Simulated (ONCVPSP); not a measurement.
## PBE ONCV dataset for germanium (Ge), scalar-relativistic all-electron reference.

ONCVPSP 4.0.1 was run on this input:

```
# ATOM AND REFERENCE CONFIGURATION
# atsym  z   nc   nv     iexc    psfile
  Ge 32.00    5    3        4      upf
#
#   n    l    f
    1    0    2.00
    2    0    2.00
    2    1    6.00
    3    0    2.00
    3    1    6.00
    3    2   10.00
    4    0    2.00
    4    1    2.00
#
# PSEUDOPOTENTIAL AND OPTIMIZATION
# lmax
    2
#
#   l,   rc,      ep,       ncon, nbas, qcut
    0    1.70    0.00    3    8    4.60
    1    2.35    0.00    5   10    3.80
    2    0.90    0.00    5    9   15.20
#
# LOCAL POTENTIAL
# lloc, lpopt,  rc(5),   dvloc0
    2    5    0.90    0.00
#
# VANDERBILT-KLEINMAN-BYLANDER PROJECTORs
# l, nproj, debl
    0    1    4.00
    1    2    3.00
    2    0    1.90
#
# MODEL CORE CHARGE
# icmod, fcfact, rcfact
    0    0.00    0.00
#
# LOG DERIVATIVE ANALYSIS
# epsh1, epsh2, depsh
   -3.00    5.00    0.02
#
# OUTPUT GRID
# rlmax, drl
    6.00    0.01
#
# TEST CONFIGURATIONS
# ncnf
    4
# nvcnf
#   n    l    f
    3
    3    2   10.00
    4    0    2.00
    4    1    1.00
#
    3
    3    2   10.00
    4    0    2.00
    4    1    0.00
#
    3
    3    2   10.00
    4    0    1.00
    4    1    0.00
#
    3
    3    2   10.00
    4    0    0.00
    4    1    0.00
#
```

Command:

```bash
oncvpsp.x < Ge.dat > Ge.out
```

Output (shortened: citation, most of the input echo, consistency checks and plot data are left out):

```
ONCVPSP  (Optimized Norm-Conservinng Vanderbilt PSeudopotential)
scalar-relativistic version 4.0.1

#   n    l    f        energy (Ha)
    1    0    2.00    -4.0281571E+02
    2    0    2.00    -5.0412488E+01
    2    1    6.00    -4.4051811E+01
    3    0    2.00    -6.1919266E+00
    3    1    6.00    -4.2489733E+00
    3    2   10.00    -1.0771536E+00
    4    0    2.00    -4.3112376E-01
    4    1    2.00    -1.4315416E-01

Reference configufation results
  iterations    25
  all-electron total energy (Ha)   -2.09883316D+03

Begin loop to  construct optimized pseudo wave functions
and semi-local pseudopoentials for all angular momenta

Calculating optimized projector #   1

 for l=   0

    Fraction of norm inside rc  0.333591
    Optimizing pswf for qcut=   4.60 a_B^-1,  ecut=  10.57 Ha
    Residual kinetic energy error=  1.16D-04 Ha

    Energy error per electron        Cutoff
         Ha          eV             Ha
         0.01000     0.27211        5.90
         0.00100     0.02721        8.41
         0.00010     0.00272       11.49
         0.00001     0.00027       58.22

   Wellstate for l =  1  n =  7
     eigenvalue =   2.8568
     asymptotic potential =   3.3568
     half-point radius =  4.6955

Calculating optimized projector #   1

 for l=   1

    Fraction of norm inside rc  0.383902
    Optimizing pswf for qcut=   3.79 a_B^-1,  ecut=   7.19 Ha
    Residual kinetic energy error=  1.55D-04 Ha

    Energy error per electron        Cutoff
         Ha          eV             Ha
         0.01000     0.27211        1.79
         0.00100     0.02721        2.99
         0.00010     0.00272        8.83
         0.00001     0.00027       52.73

Calculating optimized projector #   2

 for l=   1

    Fraction of norm inside rc  0.134552
    Optimizing pswf for qcut=   3.79 a_B^-1,  ecut=   7.19 Ha
    Residual kinetic energy error=  6.21D-03 Ha

    Energy error per electron        Cutoff
         Ha          eV             Ha
         0.01000     0.27211        6.52
         0.00100     0.02721       14.36
         0.00010     0.00272       62.51
         0.00001     0.00027       74.90

Calculating optimized projector #   1

 for l=   2

    Fraction of norm inside rc  0.736439
    Optimizing pswf for qcut=  15.21 a_B^-1,  ecut= 115.63 Ha
    Residual kinetic energy error=  1.06D-03 Ha

    Energy error per electron        Cutoff
         Ha          eV             Ha
         0.01000     0.27211       98.70
         0.00100     0.02721      116.86
         0.00010     0.00272      332.48
         0.00001     0.00027      382.48

Construct Vanderbilt / Kleinmman-Bylander projectors

B matrix Hermiticity error, ll=   1
   1   2    8.9175E-05

  Orthonormal projector coefficients  1.1546E+01  7.4707E-01

Pseudoatom total energy  -91.968963

Diagnostic tests using Vanderbilt-Kleinman-Bylander pseudopotentials
  1 or more projectors used as specified by nproj input data

   l    rcore       rmatch      e in        delta e   norm test  slope test

   0   1.7033529   1.7550704  -0.4311238   0.0000198   1.0000133   1.0033137

   1   2.3528574   2.4242952  -0.1431542  -0.0000003   1.0000157   1.0000277
   1   2.3528574   2.4242952   2.8568458   0.0000446   1.0001178   1.0001178

   2   0.9034803   0.9309119  -1.0771536  -0.0000177   0.9999967   1.0000278

 Testing for bound ghosts
   n   l    E NL Schr. Eq   E Basis Diag.   E Cutoff

       0                      -22.154482     64.28  WARNING - GHOST(-)
   1   0       -0.431104       -0.424299     64.28

       1                       -3.680053     90.07  WARNING - GHOST(-)
   2   1       -0.143154       -0.138294     90.07

 Testing for highly-localized positive-energy ghosts
       l    <radius>/rc     E Basis Diag.   E Cutoff

Test configuration 0

   n   l     f        eae           eps        diff
   1   0  2.0000 -402.81570560
   2   0  2.0000  -50.41248757
   2   1  6.0000  -44.05181077
   3   0  2.0000   -6.19192659
   3   1  6.0000   -4.24897334
   3   2 10.0000   -1.07715362   -1.07717128   -1.77D-05
   4   0  2.0000   -0.43112376   -0.43110399    1.98D-05
   4   1  2.0000   -0.14315416   -0.14315448   -3.16D-07

    Total energies and differences
      AE_ref= -2.09883316D+03  AE_tst= -2.09883316D+03  dif=  0.00D+00
      PS_ref= -9.19689635D+01  PS_tst= -9.19689635D+01  dif=  1.42D-14
      PSP excitation error= -1.42D-14

Test configuration 1

   n   l     f        eae           eps        diff
   1   0  2.0000 -403.15060002
   2   0  2.0000  -50.74465659
   2   1  6.0000  -44.38432619
   3   0  2.0000   -6.52362329
   3   1  6.0000   -4.58069972
   3   2 10.0000   -1.40818962   -1.40659550    1.59D-03
   4   0  2.0000   -0.72980429   -0.72973853    6.58D-05
   4   1  1.0000   -0.41315242   -0.41312650    2.59D-05

    Total energies and differences
      AE_ref= -2.09883316D+03  AE_tst= -2.09855959D+03  dif=  2.74D-01
      PS_ref= -9.19689635D+01  PS_tst= -9.16953657D+01  dif=  2.74D-01
      PSP excitation error= -2.76D-05

Test configuration 2

   n   l     f        eae           eps        diff
   1   0  2.0000 -403.55957955
   2   0  2.0000  -51.14734444
   2   1  6.0000  -44.78776752
   3   0  2.0000   -6.92516083
   3   1  6.0000   -4.98220147
   3   2 10.0000   -1.80786425   -1.80292901    4.94D-03
   4   0  2.0000   -1.07491036   -1.07453260    3.78D-04

    Total energies and differences
      AE_ref= -2.09883316D+03  AE_tst= -2.09799220D+03  dif=  8.41D-01
      PS_ref= -9.19689635D+01  PS_tst= -9.11280191D+01  dif=  8.41D-01
      PSP excitation error=  8.85D-06

Test configuration 3

   n   l     f        eae           eps        diff
   1   0  2.0000 -404.08879965
   2   0  2.0000  -51.66384468
   2   1  6.0000  -45.30535013
   3   0  2.0000   -7.44173834
   3   1  6.0000   -5.49827965
   3   2 10.0000   -2.31871468   -2.30696850    1.17D-02
   4   0  1.0000   -1.48670540   -1.48438419    2.32D-03

    Total energies and differences
      AE_ref= -2.09883316D+03  AE_tst= -2.09671363D+03  dif=  2.12D+00
      PS_ref= -9.19689635D+01  PS_tst= -8.98504937D+01  dif=  2.12D+00
      PSP excitation error=  1.05D-03

Test configuration 4

psatom: WARNING lschvkbb convergence error n,l,iter=   2   1   4
ea(ii),et,emin,emax -1.558460E-01 -1.714306E-01 -1.714306E-01 -1.714306E-01
run_config: WARNING for fully non-local PS atom, stg. 1
 WARNING no output for configuration 5
```

Note: ghosts flagged at negative energy: s at -602.9 eV, p at -100.1 eV; no localised positive-energy state flagged. A true bound ghost makes a file unfit for plane-wave use.

The run took about 2.4 s on one core of a shared server CPU.
